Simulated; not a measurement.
The numbers below are computed, except where a source is named.
Mn+, 24 electrons, occupied as [Ar] 3d4.5 4s1 4p0.5 (fractional occupations, a model configuration). Code: a radial shooting solver on a logarithmic mesh with Libxc functionals. Model: Dirac Kohn-Sham, XLYP, spin-unpolarised, spherical densities, finite nucleus; open shells are shared between the two j in proportion to 2j + 1; Fermi nuclear charge, rms radius 3.7057 fm.

Unscreened Slater integrals over Kohn-Sham orbitals (cm^-1). Large and small components are both included.

integral          value
F0(4p3/2,4p3/2)   58326
F2(4p3/2,4p3/2)   30553
F0(4p3/2,4p1/2)   58567
G2(4p3/2,4p1/2)   30668
F0(4p3/2,4s1/2)   64307
G1(4p3/2,4s1/2)   41303
F0(4p3/2,3d5/2)   75178
F2(4p3/2,3d5/2)   16762
G1(4p3/2,3d5/2)  7534.8
G3(4p3/2,3d5/2)  6132.5
F0(4p1/2,4p1/2)   58813
F0(4p1/2,4s1/2)   64651
G1(4p1/2,4s1/2)   41795
F0(4p1/2,3d5/2)   75758
G3(4p1/2,3d5/2)  6284.5
F0(4s1/2,4s1/2)   73051
F0(4s1/2,3d5/2)   91558
G2(4s1/2,3d5/2)   12117
F0(3d5/2,3d5/2)  180080
F2(3d5/2,3d5/2)   82333
F4(3d5/2,3d5/2)   51036

Time and hardware: the run behind this took 0.09 s of wall time on one thread (processor not recorded).
